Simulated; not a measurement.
Ideal-gas functions of `[NH2][Nb](=[S])([Cl])[Cl]` at 298.15 K and 1 bar, from a frequency run at PBE0-D4/def2-TZVP.

Molar mass 211.9 g/mol, point group Cs (symmetry number 1), electronic degeneracy 1, moments of inertia 322.308, 356.328, 469.283 u Å². Harmonic wavenumbers (cm⁻¹, unscaled): 110, 135, 135, 159, 195, 368, 401, 441, 534, 561, 628, 726, 1533, 3549, 3664.

Use S(trans) = R[1.5 ln M + 2.5 ln T − 1.1517]; rotational temperatures θ = 24.2544 K / I; S(rot) = R[ln(√π/σ · √(T³/θAθBθC)) + 1.5]; for each mode x = 1.438777 ν̃/T, S = R[x/(eˣ − 1) − ln(1 − e⁻ˣ)] and H = RT x/(eˣ − 1); 1 cm⁻¹ = 0.0119627 kJ/mol; R = 8.31446 J/(mol·K).

By hand: the entropy, in J/(mol·K).

Translation 175.7. Rotation: θ = 0.0753, 0.0681, 0.0517 K, giving 122.5. Vibration, mode by mode: 13.68, 12.02, 12.02, 10.72, 9.12, 4.55, 4.01, 3.45, 2.42, 2.18, 1.69, 1.16, 0.04, 0.00, 0.00, in all 77.1. Electronic 0.0. Sum 375.3 J/(mol·K).

By hand: H − E and G − E in kJ/mol, counted from the electronic energy.

Zero-point energy ½ × 13139 × 0.0119627 = 78.6; thermal vibration 12.6; translation, rotation and pV give 4 RT = 9.9. H − E = 101.1 kJ/mol, and G − E = 101.1 − 298.15 × 375.3/1000 = -10.8 kJ/mol.

Vibration gives 21 % of the entropy, 37.7 J/(mol·K) of it from the modes under 150 cm⁻¹: soft modes count most, and the harmonic formula is weakest for them. The sum counts one conformer and one mirror image; others add a mixing term.

Wall-clock times of runs on this molecule (7 atoms): PBE0-D4/def2-TZVP relaxation, 23 s; PBE0-D4/def2-TZVP vibrational analysis, 1.8 min. They ran on 4 threads (processor not recorded). The program was a development build.
